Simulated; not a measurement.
All-electron atom: Bh10+ in [Rn] 5f11. Method: Dirac Kohn-Sham, revPBE, spin-unpolarised, spherical densities, finite nucleus; open shells are shared between the two j in proportion to 2j + 1; Fermi nuclear charge, rms radius 5.97 fm (estimated from 0.836 A^(1/3) + 0.57 fm); computed with a radial shooting solver on a logarithmic mesh with Libxc functionals.

Radial electron density D(r) = 4 pi r^2 rho(r):

r (bohr),D(r) (e/bohr)
0.0008291,44.93
0.001106,61.34
0.001475,81.83
0.001967,106.1
0.002603,131.8
0.003472,157.4
0.00463,177.2
0.006176,185.6
0.008171,180.2
0.0109,165.9
0.01454,157.4
0.01939,170.4
0.02565,199.7
0.03421,214.6
0.04563,193.2
0.06086,177.2
0.08053,204.6
0.1074,208.9
0.1433,156.5
0.1911,154.4
0.2528,159.6
0.3372,94.91
0.4497,64.09
0.5998,59.96
0.7936,39.28
1.059,20.97
1.412,7.828
1.883,1.320
2.491,0.08083
3.323,0.001010

D(r) has 5 maxima, at r = 0.00633, 0.0331, 0.0953, 0.228, 0.503 bohr, and minima at 0.0144, 0.0585, 0.165, 0.468 bohr, inside which lie 2.19, 10.65, 30.35, 64.43 electrons.

Run time: the run behind this needed 0.16 s of wall time on one thread (processor not recorded).
